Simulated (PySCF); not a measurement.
# [Ac(H2O)2]3+: from a saddle point downhill

PySCF 2.14.0, RKS PBE, Ac Stuttgart RSC 1997 with ECP60, O def2-SVP, H def2-SVP; non-relativistic Hamiltonian with scalar-relativistic core potentials where named; density fitting; no spin-orbit coupling. Relaxed within the symmetry of its start, the geometry (D2d) is

```xyz
7

Ac    0.0000    0.0000    0.0000
O     0.0000    0.0000    2.4702
H     0.5486    0.5486    3.1005
H    -0.5486   -0.5486    3.1005
O     0.0000    0.0000   -2.4702
H     0.5486   -0.5486   -3.1005
H    -0.5486    0.5486   -3.1005
```

and its lowest harmonic modes are -43, -43, 110, 360, 360, 604 cm⁻¹ (negative: unstable). It was moved along the lowest mode and relaxed again.

**Question.** Where does it end, and how much lower?

**Answer.** In C1, 0.154 eV lower, after 37 steps:
```xyz
7

Ac   -1.2374   -0.2409   -0.0077
O     0.1848   -0.0262    1.9649
H     1.0925    0.3830    2.0546
H    -0.0112   -0.3198    2.9013
O     0.1941    0.0798   -1.9630
H     1.0873   -0.3207   -2.1674
H     0.0119    0.6234   -2.7827
```

**Question.** How do the contacts change?

**Answer.** 
```json
{"contact": "Ac1–O2 (H2O)", "saddle (Å)": "2.470", "end (Å)": "2.441"}
{"contact": "Ac1–O5 (H2O)", "saddle (Å)": "2.470", "end (Å)": "2.444"}
```


**Question.** Is the end a minimum?

**Answer.** Yes, as far as the noise of the softest modes lets one tell (those above −25 cm⁻¹ count as noise); lowest modes 21, 61, 127, 374, 379, 606 cm⁻¹.

State: singlet.

Cost: 4 timed runs behind this (inputs of 7 atoms) took 28 s to 2.7 min of wall time each, on 4 threads of Arm Neoverse V2. The hosts were shared, so the times are rough.
